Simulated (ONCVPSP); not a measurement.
**Pseudopotential generation for gadolinium: ONCV, LDA (Perdew-Wang 92), scalar-relativistic.**

The input file (ONCVPSP 4.0.1):

```
# ATOM AND REFERENCE CONFIGURATION
# atsym  z   nc   nv     iexc    psfile
  Gd 64.00    9    4  -001012      upf
#
#   n    l    f
    1    0    2.00
    2    0    2.00
    2    1    6.00
    3    0    2.00
    3    1    6.00
    3    2   10.00
    4    0    2.00
    4    1    6.00
    4    2   10.00
    4    3    8.00
    5    0    2.00
    5    1    6.00
    6    0    2.00
#
# PSEUDOPOTENTIAL AND OPTIMIZATION
# lmax
    3
#
#   l,   rc,      ep,       ncon, nbas, qcut
    0    1.90    0.00    3    6    6.40
    1    2.05    0.00    4    9    7.90
    2    1.50    0.11    3    6    7.00
    3    1.50    0.00    5   10   10.10
#
# LOCAL POTENTIAL
# lloc, lpopt,  rc(5),   dvloc0
    2    5    1.50    0.00
#
# VANDERBILT-KLEINMAN-BYLANDER PROJECTORs
# l, nproj, debl
    0    2    2.60
    1    2    4.00
    2    0    3.60
    3    2    3.20
#
# MODEL CORE CHARGE
# icmod, fcfact, rcfact
    1    0.55    0.00
#
# LOG DERIVATIVE ANALYSIS
# epsh1, epsh2, depsh
   -3.00    5.00    0.02
#
# OUTPUT GRID
# rlmax, drl
    6.00    0.01
#
# TEST CONFIGURATIONS
# ncnf
    4
# nvcnf
#   n    l    f
    5
    4    3    7.00
    5    0    2.00
    5    1    6.00
    6    0    2.00
    5    2    1.00
#
    5
    4    3    7.00
    5    0    2.00
    5    1    6.00
    6    0    1.00
    5    2    1.00
#
    5
    4    3    7.00
    5    0    2.00
    5    1    6.00
    6    0    0.00
    5    2    1.00
#
    5
    4    3    7.00
    5    0    2.00
    5    1    6.00
    6    0    1.00
    5    2    2.00
#
```

Command:

```bash
oncvpsp.x < Gd.dat > Gd.out
```

Output (shortened: citation, most of the input echo, consistency checks and plot data are left out):

```
ONCVPSP  (Optimized Norm-Conservinng Vanderbilt PSeudopotential)
scalar-relativistic version 4.0.1

LXC   Exchange
LXC     Slater exchange (LDA)
LXC     [1] P. A. M. Dirac,  Math. Proc. Cambridge Philos. Soc. 26, 376 (1930)
LXC   Correlation
LXC     Perdew & Wang (LDA)

sratom123: lschfb convergence ERROR n,l,iter=   4   3   4
```

The run stopped because the all-electron bound-state solver failed for one shell.

The run took about 0.06 s on one core of a shared server CPU.
